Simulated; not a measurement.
Values are calculated unless marked as measured or tabulated.
Valence configurations of the polonium ion Po+. Code: a radial shooting solver on a logarithmic mesh with Libxc functionals. Model: Dirac Kohn-Sham, PBE, spin-unpolarised, spherical densities, finite nucleus; open shells fill j = l - 1/2 first; Fermi nuclear charge, rms radius 5.5628 fm. Energies are relative to [Hg] 6p3; eigenvalues in eV.

| valence | E (eV) | e(4f5/2) | e(4f7/2) | e(5d3/2) | e(5d5/2) | e(6p1/2) |
|---|---|---|---|---|---|---|
| [Hg] 6p3 | 0.000 | -183.55 | -177.58 | -42.893 | -39.452 | -14.577 |
| [Xe] 4f13 5d10 6s2 6p4 | 175.56 | -204.91 | -198.77 | -50.122 | -46.341 | -16.462 |
| [Xe] 4f14 5d10 6s1 6p4 | 12.676 | -185.58 | -179.60 | -44.760 | -41.295 | -15.562 |
| [Xe] 4f14 5d8 6s1 6p6 | 76.888 | -198.94 | -192.95 | -54.524 | -50.776 | -18.837 |
| [Xe] 4f14 5d10 6s1.5 6p3.5 | 6.292 | -184.58 | -178.60 | -43.838 | -40.384 | -15.078 |
| [Xe] 4f13.5 5d10 6s1 6p4.5 | 98.582 | -196.15 | -190.09 | -48.314 | -44.679 | -16.480 |
| [Xe] 4f14 5d9 6s1 6p5 | 43.045 | -192.24 | -186.26 | -49.680 | -46.073 | -17.231 |
| [Xe] 4f12.5 5d10 6s1 6p5.5 | 285.27 | -217.74 | -211.51 | -55.557 | -51.583 | -18.295 |
| [Xe] 4f13.5 5d10 6s2 6p3.5 | 85.313 | -194.16 | -188.10 | -46.487 | -42.876 | -15.525 |

NIST lists [Hg] 6p3 as the ground configuration; this level of theory agrees among the configurations tried. The energies are those of spherical spin-averaged densities, not of single terms.

Cost: 9 timed runs behind this took 0.18 to 0.19 s of wall time each (median 0.19 s), on one thread (processor not recorded).
